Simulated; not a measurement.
Reactions of CH6FGeN, SMILES `[NH2][GeH2][CH2]F`.

Program: an electronic-structure code. Geometries: PBE0-D4/def2-TZVP. ΔE: electronic, gas phase. CCSD(T)/CBS is the MP2 limit (def2-TZVPP, def2-QZVPP) plus CCSD(T) − MP2 in def2-TZVPP, frozen cores. This one scheme is used for every species, atoms too. Functionals use def2-TZVPP. B3LYP here is the variant with VWN-RPA as its local correlation; programs differ in this. No spin–orbit coupling; open shells (•) take unrestricted orbitals. Spin–orbit coupling would lower the free atoms: a little for C, F; clearly for Ge. Elements past krypton have def2 core potentials. Bonds to Ge, Sn are less sure, by a few kJ/mol each and by 10 to 20 or more in all where they break to atoms, as the def2 sets lack core-valence functions. Scalar relativity is left out up to krypton. Each species was taken in one conformer, which may not be the lowest.

```json
{"reaction": "`[NH2][GeH2][CH2]F` + H₂ → `F[CH2][GeH3]` + NH₃", "CCSD(T)/CBS(def2) (kcal/mol)": "-4.3"}
{"reaction": "`[NH2][GeH2][CH2]F` + HCl → `[NH2][GeH2][CH2]Cl` + H–F", "CCSD(T)/CBS(def2) (kcal/mol)": "-10.9"}
{"reaction": "`[NH2][GeH2][CH2]F` + `C#CC` → `[NH2][GeH3]` + `CC#CCF`", "CCSD(T)/CBS(def2) (kcal/mol)": "0.6"}
{"reaction": "`[NH2][GeH2][CH2]F` → `CF` + `[NH2][GeH]`", "CCSD(T)/CBS(def2) (kcal/mol)": "?"}
{"reaction": "`[NH2][GeH2][CH2]F` → `[GeH2]` + `NCF`", "CCSD(T)/CBS(def2) (kcal/mol)": "41.0"}
{"reaction": "`[NH2][GeH2][CH2]F` + H₂O → `[NH2][GeH2][OH]` + `CF`", "CCSD(T)/CBS(def2) (kcal/mol)": "-13.7"}
{"reaction": "`[NH2][GeH2][CH2]F` → C• + F• + Ge• + 6 H• + N•", "CCSD(T)/CBS(def2) (kcal/mol)": "?"}
{"reaction": "`[NH2][GeH2][CH2]F` + `C=N` → `C=[N][GeH2][NH2]` + `CF`", "CCSD(T)/CBS(def2) (kcal/mol)": "-8.9"}
{"reaction": "`[NH2][GeH2][CH2]F` + `N[SiH2]N` → `N[SiH2][NH][GeH2][NH2]` + `CF`", "CCSD(T)/CBS(def2) (kcal/mol)": "?"}
{"reaction": "`[NH2][GeH2][CH2]F` + `FC[S][SnH2][Cl]` → `[NH2][GeH2][S]CF` + `F[CH2][SnH2][Cl]`", "CCSD(T)/CBS(def2) (kcal/mol)": "3.3"}
```

(1) Fill in the missing values. (An estimate is asked.)

Largest T1 diagnostic: 0.015, for `[NH2][GeH]`.

Answers

(1) Computed: `[NH2][GeH2][CH2]F` → `CF` + `[NH2][GeH]`: +12.7 kcal/mol; `[NH2][GeH2][CH2]F` → C• + F• + Ge• + 6 H• + N•: +784.4 kcal/mol; `[NH2][GeH2][CH2]F` + `N[SiH2]N` → `N[SiH2][NH][GeH2][NH2]` + `CF`: -13.0 kcal/mol.

Wall times of runs on species here (2 to 14 atoms): PBE0-D4/def2-TZVPP single point (23 runs), 0.05 to 7.5 s each on 2 to 4 threads, plus one NVIDIA H100 GPU for one of the runs; CCSD(T)/def2-QZVPP single point (10 runs), 0.15 to 65 s each on 2 threads, plus one NVIDIA H100 GPU for one of the runs; PBE0-D4/def2-TZVP relaxation (23 runs), 0.15 to 91 s each on 2 to 4 threads, plus one NVIDIA H100 GPU for 2 of the runs; PBE0-D4/def2-TZVP vibrational analysis (17 runs), 0.15 s to 4.5 min each on 2 to 4 threads. They ran on various AMD EPYC and Arm Neoverse processors (where recorded). Some hosts and some GPUs were shared, so the times are rough. The program was a development build.
